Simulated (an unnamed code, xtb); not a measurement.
System: H$_{2}$O (charge +1, doublet). SMILES: [OH2+]

Atoms: O1, H2, H3. Bonds: O1-H2, O1-H3.

Optimised bond lengths (Å) and angles (degrees) at several levels: GFN-FF with xtb; GFN1-xTB with xtb; GFN2-xTB with xtb; HF/def2-TZVP with the unnamed code; B3LYP-D3(BJ)/def2-TZVP with the unnamed code; PBE0/def2-TZVP with the unnamed code; wB97X-V/def2-TZVP with the unnamed code.

```json
[
 {"coordinate": "O1-H2", "GFN-FF": "___", "GFN1-xTB": "1.006", "GFN2-xTB": "1.005", "HF/def2-TZVP": "0.983", "B3LYP-D3(BJ)/def2-TZVP": "1.008", "PBE0/def2-TZVP": "1.004", "wB97X-V/def2-TZVP": "1.006"},
 {"coordinate": "H2-O1-H3", "GFN-FF": "___", "GFN1-xTB": "116.8", "GFN2-xTB": "120.6", "HF/def2-TZVP": "111.9", "B3LYP-D3(BJ)/def2-TZVP": "110.0", "PBE0/def2-TZVP": "109.8", "wB97X-V/def2-TZVP": "109.8"}
]
```

Problem. What belongs in the gaps?

Solution. 
- O1-H2, GFN-FF: 0.943
- H2-O1-H3, GFN-FF: 128.0
